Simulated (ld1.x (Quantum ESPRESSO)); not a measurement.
# PBE ultrasoft dataset for terbium (Tb), scalar-relativistic all-electron reference.

```
Element                 : terbium (Tb)
Generator               : ld1.x (Quantum ESPRESSO) 7.5
Type                    : ultrasoft
Functional              : PBE
Relativity              : scalar-relativistic
Frozen core             : [Kr] 4d10
Valence charge          : 19
Reference configuration : 4f9 5s2 5p6 5d0 6s1.5 6p0.5
Partial waves           : 5s (bound): rcut 1.54, rcutus 1.76 bohr; 6s (bound): rcut 1.54, rcutus 1.76 bohr; 5p (bound): rcut 1.88, rcutus 2.34 bohr; 6p (bound): rcut 1.88, rcutus 2.34 bohr; 5d (bound, empty): rcut 2.00, rcutus 2.76 bohr; 5d channel at 0.4 Ry: rcut 2.00, rcutus 2.76 bohr; 4f (bound): rcut 0.58, rcutus 0.80 bohr; 4f channel at 0.05 Ry: rcut 0.58, rcutus 0.80 bohr
Local potential         : all-electron potential smoothed inside 2.00 bohr (lloc = -1)
Core correction         : none
Augmentation charge     : built from norm-conserving waves at rcut, not smoothed further
```

All-electron outer shells of the reference configuration (PBE, scalar-relativistic, ld1.x):

| shell | level (eV) | outermost node (bohr) | outermost maximum (bohr) |
| --- | --- | --- | --- |
| 4p | -281.07 | 0.28 | 0.53 |
| 4d | -147.63 | 0.26 | 0.55 |
| 5s | -48.22 | 0.64 | 1.18 |
| 5p | -25.56 | 0.69 | 1.35 |
| 6s | -4.11 | 1.60 | 3.49 |
| 4f | -3.74 | – | 0.56 |
| 5d | -1.83 | 0.78 | 2.09 |
| 6p | -1.50 | 1.95 | 4.77 |

Is the overlap operator S = 1 + Σ q|β⟩⟨β| positive definite (Bessel basis up to 400 Ry)?

Yes: its lowest eigenvalue is 0.14 (p channel).

Its largest configuration-test error is -1032 meV (4f8 5s2 5p6 5d1 6s2 6p0), which is poor. Test run stopped at test 7 of 7 (negative rho), 3 before it not solved. Not counted: 4f9 5s2 5p6 5d0 6s0 6p0 (pseudo-atom not self-consistent, printed error +1.6 eV); 4f9 5s2 5p6 5d1 6s0 6p0 (pseudo-atom not self-consistent, printed error +1.6 eV); 4f10 5s2 5p6 5d0 6s0 6p0 (pseudo-atom not self-consistent, printed error +1.7 eV).

A Bessel basis up to 400 Ry misses an occupied level by 0.40 Ry, so cutoffs and ghosts were not judged. The potential misses its own reference levels by up to 0.9 eV.

Run time: the run behind this took 6.4 s (wall time) on one thread (processor not recorded).
